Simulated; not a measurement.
`BBC(F)C=C` and `C=CC(O)F` differ in one atom or group.

PBE0-D4/def2-TZVP geometries, multiplicity 1. Each molecule was computed in one conformer, which needn't be the lowest.

| property | `BBC(F)C=C` |
| --- | --- |
| HOMO–LUMO gap (PBE0/def2-TZVPP) / eV | 5.97 |
| size of the dipole moment (B3LYP/def2-TZVPP) / D | 2.01 |
| HOMO energy (ωB97M-V/def2-TZVPP) / eV | -9.91 |
| HOMO–LUMO gap (ωB97M-V/def2-TZVPP) / eV | 10.12 |
| HOMO–LUMO gap (B3LYP/def2-TZVPP) / eV | 5.56 |
| HOMO–LUMO gap (PBE/def2-TZVPP) / eV | 3.78 |

Task: What does the change do to each property? (An estimate is asked.)

Result: Computed: 
| property | `C=CC(O)F` | shift |
| --- | --- | --- |
| HOMO–LUMO gap (PBE0/def2-TZVPP) / eV | 7.89 | 1.92 |
| size of the dipole moment (B3LYP/def2-TZVPP) / D | 2.10 | 0.09 |
| HOMO energy (ωB97M-V/def2-TZVPP) / eV | -10.60 | -0.69 |
| HOMO–LUMO gap (ωB97M-V/def2-TZVPP) / eV | 12.31 | 2.19 |
| HOMO–LUMO gap (B3LYP/def2-TZVPP) / eV | 7.40 | 1.84 |
| HOMO–LUMO gap (PBE/def2-TZVPP) / eV | 5.68 | 1.90 |

With PBE0 the HOMO falls by 0.62 eV and the LUMO rises by 1.31 eV, so the gap widens by about 1.93 eV. PBE moves the HOMO by -0.64 eV and ωB97M-V by -0.69 eV. Dipoles are sizes alone; their direction can turn.

B3LYP here is the variant with VWN-RPA as its local correlation; programs differ in this.

Positive LUMOs are unbound, so they and the gaps depend on the basis.

Wall-clock times of runs on species here (10 to 13 atoms): PBE0-D4/def2-TZVPP single point (2 runs), 1.4 to 1.6 s each; wB97M-V/def2-TZVPP single point (2 runs), 4.7 to 7 s each; PBE0-D4/def2-TZVP relaxation (2 runs), 18 to 23 s each. They ran on 4 threads of AMD EPYC 9R45 or Arm Neoverse V2. The hosts were shared, and the program was a development build.
